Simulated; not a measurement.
C₄H₉AlO₂⁺, that is AlMe2(OAc) with one electron fewer. Charge 1, multiplicity 2. Geometry PBE-D4/def2-SVP, that of the neutral singlet; atoms count from 1.

```xyz
16

Al   -0.265   -0.762    0.262
C     0.864   -2.273   -0.272
H     1.729   -1.957   -0.892
H     0.292   -3.022   -0.860
H     1.271   -2.808    0.613
C    -1.914   -0.867    1.315
H    -2.324    0.136    1.558
H    -1.756   -1.401    2.276
H    -2.706   -1.423    0.770
O    -0.375    0.602   -1.136
C     0.414    1.322   -0.419
C     0.889    2.664   -0.883
O     0.799    0.821    0.701
H     0.135    3.135   -1.539
H     1.817    2.523   -1.476
H     1.130    3.309   -0.019
```

Question: Estimate the Mulliken populations from the PBE0/def2-TZVP orbitals of the program.

Answer: 
```
atom  charge (e)  spin (α − β)
 Al1        0.67          0.13
  C2       -0.45          0.42
  H3        0.22          0.01
  H4        0.21          0.00
  H5        0.21          0.00
  C6       -0.45          0.42
  H7        0.22          0.01
  H8        0.21          0.00
  H9        0.21          0.00
 O10       -0.33          0.00
 C11        0.42          0.01
 C12       -0.36          0.00
 O13       -0.33          0.00
 H14        0.18          0.00
 H15        0.18          0.00
 H16        0.18          0.00
```
Mulliken values and Mayer orders depend strongly on the basis.

Question: Where does the spin sit?

Answer: Summed by element: Al 0.13, C 0.85, H 0.02, O 0.00, of 1 unpaired in all. Largest on single atoms: C2 0.42, C6 0.42, Al1 0.13.

Question: And the Mayer bond orders between bonded heavy atoms (over 0.3)?

Answer: Al1–C2 0.82 (1.96 Å); Al1–C6 0.82 (1.96 Å); Al1–O10 0.69 (1.96 Å); Al1–O13 0.69 (1.96 Å); O10–C11 1.38 (1.29 Å); C11–C12 1.01 (1.50 Å); C11–O13 1.38 (1.29 Å).
